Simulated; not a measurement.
The gradient vanishes at this geometry of Sn(Me)2Cl2 (point group C2v).

```xyz
11

C      1.2287    -1.4556    -0.0211
Sn    -0.4888    -0.2277    -0.2406
C     -0.4912     1.7989     0.3907
Cl    -2.2454    -1.2964     0.8684
Cl    -1.0609    -0.2448    -2.5055
H      1.4926    -1.5285     1.0339
H      2.0581    -1.0270    -0.5834
H      0.9942    -2.4455    -0.4100
H     -1.4735     2.2211     0.1835
H      0.2699     2.3530    -0.1583
H     -0.2885     1.8483     1.4604
```
Charge 0, spin multiplicity 1.

### Question
Minimum or saddle, according to PBE0/def2-TZVP with def2 ECPs, restricted?

### Answer
Minimum. Harmonic wavenumbers (cm⁻¹): 71, 76, 104, 115, 131, 135, 135, 362, 367, 528, 559, 740, 754, 790, 806, 1223, 1229, 1442, 1445, 1446, 1452, 3072, 3073, 3174, 3175, 3181, 3181.
